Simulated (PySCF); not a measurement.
# Vibration and rotation of MgAt⁺

RHF-CCSD(T) constants of MgAt⁺, ¹Σ⁺ (singlet), closed shell (PySCF, scalar-relativistic core potentials, basis sets Mg aug-cc-pVDZ, At aug-cc-pVDZ-PP with ECP60; masses 23.9850 and 209.9871 u):

```
ωe              : 344.7 cm⁻¹
ωexe            : 1.21 cm⁻¹
Be              : 0.11792 cm⁻¹
αe              : 0.000522 cm⁻¹
D (centrifugal) : 5.52e-08 cm⁻¹
```

Give the band origin of the fundamental and the first lines of its P and R branches.

ν0 = ωe − 2ωexe = 342.3 cm⁻¹, B0 = 0.11766, B1 = 0.11714 cm⁻¹.

| J″ | P(J″) − ν0 | R(J″) − ν0 |
| --- | --- | --- |
| 0 |  | 0.234 |
| 1 | -0.235 | 0.468 |
| 2 | -0.472 | 0.700 |
| 3 | -0.709 | 0.931 |
| 4 | -0.948 | 1.161 |
| 5 | -1.187 | 1.390 |
| 6 | -1.428 | 1.618 |

Near which J would the R branch turn back, without centrifugal distortion?

At J ≈ (B0 + B1)/(2(B0 − B1)) − 1 ≈ 220.

Correlated steps freeze 5 core orbitals. Spin–orbit coupling is left out, which matters for elements this heavy, above all for dissociation energies.
